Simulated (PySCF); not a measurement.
Gas-phase reaction: Br2 + 2 CF3 → 2 CF3Br

Energies from PySCF (xtb for GFN2), thermal terms from the rigid-rotor harmonic-oscillator model, ideal gas at 1 bar. † marks an energy on the PBE0/def2-TZVP geometry and frequencies; other levels use their own. CCSD(T) freezes the core. 6-31G* has spherical d functions here. Open shells (unrestricted): CF3 (multiplicity 2); the rest are closed-shell singlets. GFN2 has no spin-polarisation term. Br: all electrons, no relativistic terms. CCSD(T) isn't extrapolated to the basis-set limit.

```json
[
 {"level": "BLYP/def2-TZVP†", "ΔH°(298 K), kJ": "-342"},
 {"level": "CCSD(T)/def2-TZVPP†", "ΔH°(298 K), kJ": "-399"},
 {"level": "GFN2-xTB", "ΔH°(298 K), kJ": "-387"},
 {"level": "HF/6-31G*", "ΔH°(298 K), kJ": "(withheld)"},
 {"level": "HF/def2-TZVP†", "ΔH°(298 K), kJ": "-257"},
 {"level": "M06-2X/def2-TZVP†", "ΔH°(298 K), kJ": "-391"},
 {"level": "PBE0/def2-TZVP", "ΔH°(298 K), kJ": "(withheld)"},
 {"level": "ωB97M-V/def2-TZVP†", "ΔH°(298 K), kJ": "(withheld)"},
 {"level": "ωB97X-V/def2-TZVP†", "ΔH°(298 K), kJ": "(withheld)"}
]
```

Question: What belongs in the gaps?

Answer: 
- HF/6-31G*, ΔH°(298 K), kJ: -273
- PBE0/def2-TZVP, ΔH°(298 K), kJ: -375
- ωB97M-V/def2-TZVP†, ΔH°(298 K), kJ: -412
- ωB97X-V/def2-TZVP†, ΔH°(298 K), kJ: -400
